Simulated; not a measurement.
Species: CH₃Br₃GeO, net charge 0, singlet state. 
Geometry from a B3LYP-D3(BJ)/def2-TZVP optimisation:
```xyz
9

C     -2.9688    -0.0931    -0.1725
O     -1.7741    -0.1899    -0.9523
Ge    -0.2017    -0.0331    -0.1812
Br     0.0592    -1.6736     1.4244
Br     1.3445    -0.2627    -1.8512
Br    -0.0231     2.0320     0.8388
H     -3.0500     0.8842     0.3093
H     -3.8007    -0.2208    -0.8634
H     -3.0109    -0.8770     0.5876
```

Computed values are from the program. Correlated levels leave the core frozen unless marked. UHF or UKS for open shells. Spin-orbit coupling is left out. The frozen core is the preceding noble-gas configuration, with the filled d and f shells of earlier blocks. Non-relativistic. CBS(X,Y): correlation extrapolated as X^-3; Hartree-Fock from the larger set.

```
Quantity                                                              Result
---------------------  -----------------------------------------------------
atomisation energy De  2946.4 kJ/mol at CCSD(T)/CBS(aug-cc-pVTZ,aug-cc-pVQZ)
total energy           -9908.7511 Eh at CCSD(T)/CBS(aug-cc-pVTZ,aug-cc-pVQZ)
dipole moment                                  1.43 D at CCSD(T)/aug-cc-pVDZ
T1 diagnostic                                      0.011 at CCSD/aug-cc-pVQZ
```
